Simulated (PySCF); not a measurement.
Isomers of C6H8N2. Method used: TDDFT CAM-B3LYP/def2-SVPD, vertical, gas phase, core orbitals frozen in the response (PySCF). Geometries: GFN2-xTB; one conformer of each isolated species. Triplets are in the Tamm–Dancoff approximation.

A. `CCc1ncccn1`
B. `CNC1=CC=CC=N1`
C. `C=Cc1cn[nH]c1C`
D. `C=Cc1nccn1C`

Lowest singlet levels (six at most, fewer where fewer were computed) with oscillator strengths:

1. 4.94 eV (f 0.424); 5.68 eV (f 0.002); 5.85 eV (f 0.021); 6.34 eV (f 0.018); 6.61 eV (f 0.001); 6.81 eV (f 0.013); T1 3.14 eV
2. 4.72 eV (f 0.082); 5.39 eV (f 0.004); 5.72 eV (f 0.208); 5.86 eV (f 0.056); 6.13 eV (f 0.000); 6.42 eV (f 0.000); T1 3.75 eV
3. 5.44 eV (f 0.379); 6.03 eV (f 0.004); 6.13 eV (f 0.084); 6.66 eV (f 0.008); 6.69 eV (f 0.135); 6.88 eV (f 0.000); T1 3.52 eV
4. 4.48 eV (f 0.004); 4.92 eV (f 0.000); 5.78 eV (f 0.050); 6.03 eV (f 0.000); 6.37 eV (f 0.015); 6.64 eV (f 0.149); T1 3.97 eV

Question: Which spectrum belongs to which structure?

Answer: 1 = D, 2 = B, 3 = C, 4 = A.
- A: S1 at 4.48 eV, HOMO→LUMO (99%); Löwdin shares by element: HOMO nitrogen 69%, carbon 13% or more (atoms not listed hold the other 18%); LUMO carbon 43% or more, nitrogen 36% (atoms not listed hold the other 21%); HOMO -8.68 and LUMO -0.06 eV.
- B: S1 at 4.72 eV, HOMO→LUMO (94%); Löwdin shares by element: HOMO carbon 38% or more, nitrogen 29% or more (atoms not listed hold the other 33%); LUMO carbon 54% or more, nitrogen 19% or more (atoms not listed hold the other 27%); HOMO -7.19 and LUMO 0.59 eV.
- C: S1 at 5.44 eV, HOMO→LUMO (92%); Löwdin shares by element: HOMO carbon 69% or more (atoms not listed hold the other 31%); LUMO carbon 68% or more (atoms not listed hold the other 32%); HOMO -7.45 and LUMO 0.71 eV; point group Cs, 1 of its 6 listed states under f = 0.0005.
- D: S1 at 4.94 eV, HOMO→LUMO (97%); Löwdin shares by element: HOMO carbon 67% or more (atoms not listed hold the other 33%); LUMO carbon 57% or more, nitrogen 9% or more (atoms not listed hold the other 34%); HOMO -7.25 and LUMO 0.26 eV; point group Cs.

Time and hardware: 4 timed runs behind this (TDDFT CAM-B3LYP/def2-SVPD; inputs of 16 atoms) took 36 to 67 s of wall time each, on one thread of Intel Xeon Platinum 8375C (where recorded). Some hosts were shared, so the times are rough.
